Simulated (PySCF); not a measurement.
A PySCF script (with the pyscf-properties extension) for the NMR shieldings of SMILES CB(C)PBPBN, C$_{2}$H$_{12}$B$_{3}$NP$_{2}$, on a GFN2-xTB geometry:

```python
import basis_set_exchange as bse
import numpy as np
from pyscf import gto, dft
from pyscf.prop import nmr

atoms = """
C    -2.688661    1.484850    0.174256
B    -2.250189   -0.024898    0.019582
C    -3.276573   -1.116260   -0.491133
P    -0.565001   -0.557488    0.572127
B     0.744850    0.477786   -0.203589
P     2.186102   -0.255062   -1.095698
B     3.714135    0.477274   -0.286913
N     4.684452   -0.350242    0.245942
H    -1.907744    2.130000    0.573048
H    -3.554066    1.570923    0.831986
H    -2.999884    1.900262   -0.784301
H    -2.873760   -1.684791   -1.329574
H    -4.233751   -0.704414   -0.803219
H    -3.476153   -1.846405    0.293518
H    -0.392050   -1.829903    0.056142
H     0.653210    1.645950   -0.147655
H     2.202264   -1.570612   -0.655014
H     3.867424    1.638101   -0.279856
H     4.615296   -1.355328    0.248674
H     5.544948   -0.019065    0.648943
"""
names = dict.fromkeys(["C", "B", "P", "N", "H"], "pcSseg-1")
basis = {el: gto.basis.parse(bse.get_basis(n, elements=[el], fmt="nwchem")) for el, n in names.items()}
mol = gto.M(atom=atoms, basis=basis, charge=0, verbose=0)
mf = dft.RKS(mol, xc="PBE0")
mf.grids.level = 2
mf.grids.alignment = dft.numint.BLKSIZE   # the property module wants whole blocks of grid points
mf.conv_tol = 1e-9
mf.kernel()

calc = nmr.RKS(mf)   # GIAO
C = mf.mo_coeff
Co = C[:, mf.mo_occ > 0]
resp = mf.gen_response(singlet=True, hermi=2)
def vind(x):   # induced exchange potential for any number of trial vectors
    d = np.einsum("pi,xij,qj->xpq", C, 2 * x.reshape(-1, C.shape[1], Co.shape[1]), Co, optimize=True)
    return np.einsum("xpq,pi,qj->xij", resp(d - d.transpose(0, 2, 1)), C, Co, optimize=True).ravel()
mo1, _ = nmr.rhf.solve_mo1(calc, with_cphf=vind)
sigma = calc.kernel(mo1)
for i, s in enumerate(sigma):   # ppm
    print("%2d %-2s %9.2f" % (i, mol.atom_pure_symbol(i), np.trace(s) / 3))
```

**Question.** What are the results?

**Answer.** 
```
 0 C     171.86
 1 B      16.02
 2 C     171.97
 3 P     365.55
 4 B      27.66
 5 P     415.64
 6 B      61.27
 7 N     155.18
 8 H      29.93
 9 H      30.75
10 H      30.80
11 H      30.65
12 H      30.64
13 H      30.68
14 H      27.52
15 H      23.31
16 H      28.52
17 H      26.16
18 H      27.59
19 H      27.35
```

These numbers come from an equivalent density-fitted implementation of the same equations, which agrees with the script to about 0.01 ppm for H and up to a few tenths of a ppm for heavy atoms, so last digits may differ.

Size and cost of the density-fitted run: 210 basis functions, 28 s wall time on 1 thread of an Intel Xeon 6975P-C, shared host; peak memory 0.93 GiB.
